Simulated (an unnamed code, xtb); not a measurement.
**Two structures of AlFH2InN**

Structure X: a singlet given by its coordinates. Structure Y: `[F][AlH][NH][In]`, a singlet. Both are isolated molecules in the gas phase, relaxed with PBE0-D3(BJ)/def2-SVP; the shapes shown needn't be the lowest conformers.

X (Å):

```xyz
6

Al    0.6321   -0.6338    0.4071
F    -0.1694   -0.0757    1.7726
In   -2.0929    0.8126   -1.0507
N    -0.2409   -0.2455   -1.0747
H     0.1334   -0.5260   -1.9815
H     1.9983   -1.3977    0.6155
```

Close contacts (Å): Al1–F2 1.68, Al1–In3 3.41, Al1–N4 1.76, In3–N4 2.13, Al1–H6 1.58, N4–H5 1.02.

Y (Å):

```xyz
6

Al   -0.5114   -1.8357    0.3195
F    -0.0807   -2.6969   -1.0463
In   -1.8873    1.0540    1.7930
N    -1.2520   -0.2349    0.2252
H    -1.4075    0.1479   -0.7106
H    -0.2310   -2.5090    1.7224
```

Estimate which is lower in electronic energy at CCSD(T)/def2-TZVP, and by roughly how much.

Too close to call at this level: CCSD(T)/def2-TZVP gives E(Y) − E(X) = +3.01 kJ/mol.

The same difference at several levels:

| level | geometry | E(Y) − E(X) (kJ/mol) | departure from the last row (kJ/mol) | job, with rough time for the two |
| --- | --- | --- | --- | --- |
| PBE0-D3(BJ)/def2-SVP | PBE0-D3(BJ)/def2-SVP | +2.37 | −0.63 | optimisation, 39 s |
| HF/def2-TZVP | PBE0-D3(BJ)/def2-SVP | +2.99 | −0.02 | part of the CCSD(T) run |
| MP2/def2-TZVP | PBE0-D3(BJ)/def2-SVP | +2.89 | −0.11 | part of the CCSD(T) run |
| CCSD(T)/def2-TZVP | PBE0-D3(BJ)/def2-SVP | +3.01 |  | single point, 69 s |

The largest departure from CCSD(T)/def2-TZVP is that of PBE0-D3(BJ)/def2-SVP, 0.63 kJ/mol. Levels run at GFN2-xTB geometries aren't shown.

With harmonic frequencies from PBE0-D3(BJ)/def2-SVP (ideal gas, rigid rotor, one conformer each, 298.15 K, 1 atm): on the last row, ΔE + ΔZPE = +3.17 kJ/mol. A mode under 50 cm⁻¹ makes harmonic enthalpies and free energies unreliable, so none is given.

The correlated steps freeze 11 core orbitals; the filled d shell of In is correlated, in a basis made for valence electrons. Atoms past krypton carry core potentials in the def2 sets and no spin–orbit term is included. Programs: unnamed code; the last row on 2 threads of Intel(R) Xeon(R) Platinum 8259CL CPU @ 2.50GHz (Skylake/Cascade Lake) on a shared host.

Run times: 12 timed runs behind this (inputs of 6 atoms), on 2 threads of Intel Xeon Platinum 8259CL (Skylake/Cascade Lake). The machines were shared with other jobs. The unnamed code was a development build.
